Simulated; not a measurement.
Species: the rhenium ion Re2+. Configuration: [Xe] 4f14 5d4.75 6s0.25 (fractional occupations, a model configuration).

Calculated with a radial shooting solver on a logarithmic mesh with Libxc functionals: Dirac Kohn-Sham, LDA (Slater exchange, Perdew-Wang correlation), spin-unpolarised, spherical densities, finite nucleus; open shells fill j = l - 1/2 first; Fermi nuclear charge, rms radius 5.3698 fm.

Energy parts (eV):
| part | energy |
|---|---|
| total | -454550.04 |
| kinetic | 513626.52 |
| electron-nucleus | -1135913.39 |
| Hartree | 176517.34 |
| exchange-correlation | -8780.52 |

Orbitals (lengths in bohr, moments of r in powers of bohr; r(max) is where P^2 peaks):
orbital  occ.  eigenvalue (eV)      <r>   r(max)  small-component weight
1s1/2       2        -71489.72  0.01805  0.01125                8.01e-02
2s1/2       2        -12402.44  0.07564  0.06477                1.82e-02
2p1/2       2        -11874.97  0.06248  0.04803                1.83e-02
2p3/2       4        -10436.94  0.07056  0.05498                1.65e-02
3s1/2       2        -2883.816   0.1971   0.1824                6.00e-03
3p1/2       2        -2647.107   0.1871   0.1706                5.95e-03
3p3/2       4        -2334.904   0.2020   0.1848                5.43e-03
3d3/2       4        -1934.720   0.1765   0.1445                5.32e-03
3d5/2       6        -1866.886   0.1811   0.1484                5.17e-03
4s1/2       2        -614.5311   0.4408   0.4132                1.99e-03
4p1/2       2        -515.6763   0.4451   0.4124                1.91e-03
4p3/2       4        -442.5957   0.4788   0.4425                1.70e-03
4d3/2       4        -279.6881   0.4936   0.4381                1.50e-03
4d5/2       6        -266.1825   0.5051   0.4476                1.45e-03
5s1/2       2        -102.2912    1.036   0.9379                4.59e-04
5p1/2       2         -72.2670    1.135    1.002                3.82e-04
5p3/2       4         -61.1655    1.237    1.086                3.25e-04
4f5/2       6         -60.8902   0.5761   0.4136                1.05e-03
4f7/2       8         -58.3743   0.5849   0.4185                1.03e-03
5d3/2       4         -22.5903    1.746    1.385                1.63e-04
5d5/2    0.75         -21.5954    1.802    1.427                1.52e-04
6s1/2    0.25         -20.6052    2.680    2.390                7.33e-05
6p1/2       0         -14.6463    3.176    2.809                5.27e-05
6p3/2       0         -13.3842    3.411    3.038                4.70e-05
7s1/2       0          -7.5154    5.808    5.499                2.13e-05

The highest occupied level is 6s1/2 at -20.605 eV. Summed over all electrons, <r^2> = 42.94 bohr^2, which gives a Langevin (diamagnetic) susceptibility term of -34 x 10^-6 cm^3/mol. The electron density at the nucleus is 1.54e+06 e/bohr^3. The density falls to 0.001 e/bohr^3 at r = 3.77 bohr.

Timing: the calculation behind this needed 0.24 s on one thread (processor not recorded).
